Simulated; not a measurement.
Cost and result up the ladder for cis-PdBr2(phosphinine)2 (C10H10Br2P2Pd) (25 atoms). Charge 0, multiplicity 1. Geometry: PBE-D4/def2-SVP.

Cartesian coordinates in Å:
```
Br -0.370 -4.367 -0.790
Br 2.960 -3.327 0.012
C 1.432 1.268 -0.273
C 2.174 2.397 0.105
C 3.283 2.352 0.965
C 3.769 1.158 1.530
C 3.218 -0.106 1.291
C -2.580 -1.774 -1.488
C -3.791 -1.076 -1.529
C -4.089 0.041 -0.725
C -3.182 0.580 0.203
C -1.891 0.075 0.418
P 1.844 -0.330 0.261
P -1.290 -1.317 -0.425
Pd 0.754 -2.239 -0.226
H 0.572 1.376 -0.953
H 1.866 3.376 -0.299
H 3.799 3.294 1.206
H 4.645 1.216 2.198
H 3.653 -1.016 1.732
H -2.404 -2.661 -2.116
H -4.562 -1.430 -2.233
H -5.079 0.510 -0.824
H -3.501 1.452 0.798
H -1.231 0.548 1.163
```

The program on 2 threads of AMD EPYC 7R13 on a shared host and a share (18 GiB) of an NVIDIA H100 80GB HBM3. Times are rough, and most runs start from the orbitals of an earlier one. No level here is sound enough to serve as a yardstick. Binding counts from free atoms at the same level (Br doublet, C triplet, P quartet, Pd singlet, H doublet; other spins of the atoms weren't run), without zero-point energy or a counterpoise term.

In the def2 sets Pd takes a core potential; there is no spin–orbit coupling. Single mean-field runs in def2-TZVP are fitted with def2-universal-jkfit. No other spin state of charge 0 was run. Another isomer (singlet) lies 0.25 eV lower at PBE0-D4/def2-TZVP; other spin states weren't run for this one.

Run but left out: HF/STO-3G (restricted singlet, unstable in another Hartree–Fock run and untested here); MP2/def2-TZVP (restricted singlet, unstable towards broken spin symmetry).

```json
{"level": "PBE0-D4/def2-SVP", "functions": "321", "wall time": "3.5 s", "binding energy per atom (eV)": "4.59", "remarks": "restricted SCF unstable in HF"}
{"level": "PBE0-D4/def2-TZVP", "functions": "580", "wall time": "3.9 s", "binding energy per atom (eV)": "4.55", "remarks": "restricted SCF unstable in HF"}
{"level": "PBE-D4/def2-TZVP (with forces)", "functions": "580", "wall time": "3.9 s", "binding energy per atom (eV)": "4.68", "remarks": "–"}
{"level": "r2SCAN-D4/def2-TZVP", "functions": "580", "wall time": "4.1 s", "binding energy per atom (eV)": "4.55", "remarks": "restricted SCF unstable in HF"}
{"level": "PBE-D4/def2-SVP", "functions": "321", "wall time": "4.1 s", "binding energy per atom (eV)": "4.72", "remarks": "restricted SCF unstable in HF"}
{"level": "r2SCAN0-D4/def2-TZVP", "functions": "580", "wall time": "4.5 s", "binding energy per atom (eV)": "4.44", "remarks": "restricted SCF unstable in HF"}
```
